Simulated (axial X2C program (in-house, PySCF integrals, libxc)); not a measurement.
Levels of NhC by electron attachment to NhC⁺ (EOM-EA-CCSD)

Calculated with an axial X2C code built on PySCF integrals: two-component X2C with atomic mean-field Coulomb and Gaunt terms, Gaussian nuclei, basis Nh dyall-acv3z, C dyall-av3z with contracted cores.

R = 1.963 Å (0.920 times 2.134 Å, the PBE0 minimum at charge 0 for the lowest determinant).

Levels of NhC obtained by attaching an electron to NhC⁺:

```
  Ω  binding energy (eV)  above lowest (cm⁻¹)                attached spinor  one-particle weight
3/2                8.235                    0            78% C pπ, 12% Nh pπ                 0.89
1/2                7.660                 4635  33% C pπ, 28% C pσ, 18% Nh pσ                 0.91
1/2                5.175                24681  56% Nh pπ, 11% C dπ, 11% C pπ                 0.93
3/2                3.764                36058  68% Nh pπ, 14% C pπ, 10% C dπ                 0.64
```

This point took 32 s on 1 thread of Arm Neoverse V2, on a shared host.

Reference electrons by ω block (each with its −ω partner): 1/2: 32, 3/2: 17, 5/2: 8, 7/2: 2. 16 electrons of NhC⁺ correlated (inner shells frozen), 92 natural virtual spinors (a truncated set); levels can be off by some tenths of an eV. Roots sought by Ω: (1/2: 5, 3/2: 4, 5/2: 2, 7/2: 1); the list ends where they run out and leaves out roots under 60 % one-particle weight. The solver can skip a root, and states that need a further excitation, which the method places far too high, are missing though they may lie low or lowest. T1 of the reference 0.031 (Lee–Taylor). The reference was not checked to be the lowest state of its species. Number of frozen shells: Nh 6 s, 5 p, 3 d, 2 f; C 1 s. Large amplitudes in the reference (orbital relaxation or multireference character) lower the reliability.
